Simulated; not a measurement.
CH5BOZn (`C[BH][Zn][OH]`) at its PBE0-D4/def2-TZVP geometry, where that method's forces vanish. Total charge 0; spin multiplicity 1.

```xyz
9

C    -0.5138    0.8230    1.3721
B    -0.1000    0.7538   -0.1228
Zn    0.3757   -0.9651   -1.1310
O     0.7593   -2.5239   -1.9176
H    -1.1643    1.6655    1.6234
H    -0.8900   -0.0923    1.8299
H     0.4487    1.0443    1.8711
H     0.0149    1.8020   -0.7013
H     1.0694   -2.5073   -2.8237
```

Q: What forces (eV/Å) does B3LYP-D4/def2-TZVPP give on these atoms? (Estimate.)

A: The calculation gave: 
```
C1   0.014 -0.003  0.069
B2  -0.002  0.157 -0.085
Zn3 -0.045  0.169  0.090
O4   0.030 -0.165 -0.053
H5   0.017 -0.046 -0.008
H6   0.007  0.050 -0.016
H7  -0.035 -0.009  0.008
H8  -0.008 -0.129  0.049
H9   0.021 -0.025 -0.055
```

B3LYP here is the variant with VWN-RPA as its local correlation; programs differ in this.

Wall-clock times of runs on this molecule (9 atoms): PBE0-D4/def2-TZVPP single point, 1.6 s; PBE0-D4/def2-TZVP vibrational analysis, 66 s. They ran on 4 threads of Intel Xeon Platinum 8488C. The hosts were shared, so the times are rough. The program was a development build.
